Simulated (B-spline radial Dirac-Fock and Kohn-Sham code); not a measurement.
**Pu: non-radiative channels of the L3 vacancy**

System: atomic plutonium in the configuration [Rn] 5f5 7s2 7p1 (not the ground configuration).

Input of the calculation (task.json; shells as n, l, electrons):

```json
{"items": [{
  "Z": 94,
  "q": 0,
  "cfg": [[1, 0, 2], [2, 0, 2], [2, 1, 6], [3, 0, 2], [3, 1, 6], [3, 2, 10], [4, 0, 2], [4, 1, 6], [4, 2, 10], [4, 3, 14], [5, 0, 2], [5, 1, 6], [5, 2, 10], [5, 3, 5], [6, 0, 2], [6, 1, 6], [7, 0, 2], [7, 1, 1]],
  "A": 244,
  "rrms": 5.8948,
  "do": ["binding", "quiet", "decay"],
  "holes": ["K", "L1", "L2", "L3", "M1", "M2", "M3", "M4", "M5", "N1", "N2", "N3", "N4", "N5", "N6", "N7"]
}]}
```

Run with: `python xray_run.py task.json out`

Method: independent-particle rates on relativistic LDA orbitals of the hole state (multipoles up to L = 3, Coulomb Auger matrix elements, transition energies from Dirac-Fock). Computed with a radial B-spline solver. Kinetic energies are configuration averages from the vacuum level; the two-hole energies are estimated from single-hole states.

```
transition  kinetic energy (eV)  width (meV)  share (%)
   L3-M1M3               7455.8          145        3.1
   L3-M2M3               7825.7          249        5.3
   L3-M1M5               8234.2         43.0        0.9
   L3-M2M5               8610.4         90.6        1.9
   L3-M3M3               8813.9          275        5.9
   L3-M3M4               9406.8          313        6.7
   L3-M3M5               9608.6          395        8.4
   L3-M4M4               9995.3         43.6        0.9
   L3-M4M5              10190.2          844       18.0
   L3-M5M5              10389.0          524       11.2
   L3-M2N3              11312.4         42.9        0.9
   L3-M3N1              11857.3         38.8        0.8
   L3-M3N2              12030.5         60.2        1.3
   L3-M3N3              12298.5          116        2.5
   L3-M3N4              12573.6         72.2        1.5
   L3-M3N5              12623.0         89.2        1.9
   L3-M4N3              12896.0         49.3        1.0
   L3-M5N3              13091.3         70.5        1.5
   L3-M4N5              13221.2          136        2.9
   L3-M5N4              13367.0          166        3.5
   L3-M5N5              13417.4          195        4.2
   L3-M5N6              13782.2         48.9        1.0
   L3-M5N7              13796.9         41.9        0.9
   L3-M5O5              14139.3         37.9        0.8
```

The listed channels hold 87 % of the non-radiative rate. Summed by principal shells, of 4.70 eV in all: LMM 63.0 %, LMN 27.4 %, LMO 5.2 %, LNN 2.7 %, LNO 1.1 %, LMP 0.4 %.
